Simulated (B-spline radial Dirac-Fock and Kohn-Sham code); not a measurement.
## Scattering functions of Pa⁸⁴⁺

System: Pa⁸⁴⁺, [He] 2s2 2p3.

The computed values come from a radial B-spline solver: Dirac-Fock densities. f₀ is the Fourier transform of the spherical electron density, S the Waller-Hartree incoherent function, and s = sin θ/λ.

```tsv
s (Å⁻¹)	f₀	S
0	7.000	0.000
0.07	6.999	0.001
0.08	6.999	0.001
0.1	6.999	0.002
0.13	6.998	0.003
0.16	6.997	0.005
0.19	6.995	0.007
0.24	6.992	0.010
0.29	6.989	0.015
0.36	6.983	0.023
0.44	6.975	0.035
0.54	6.962	0.052
0.66	6.943	0.078
0.81	6.914	0.117
0.99	6.872	0.174
1.22	6.808	0.261
1.5	6.712	0.389
1.84	6.574	0.572
2.25	6.377	0.828
2.77	6.089	1.195
3.4	5.695	1.678
4.17	5.177	2.284
5.12	4.528	2.993
```

f₀ starts at the number of electrons, 7. The sum of ⟨r²⟩ over the electrons is 0.01791 bohr².
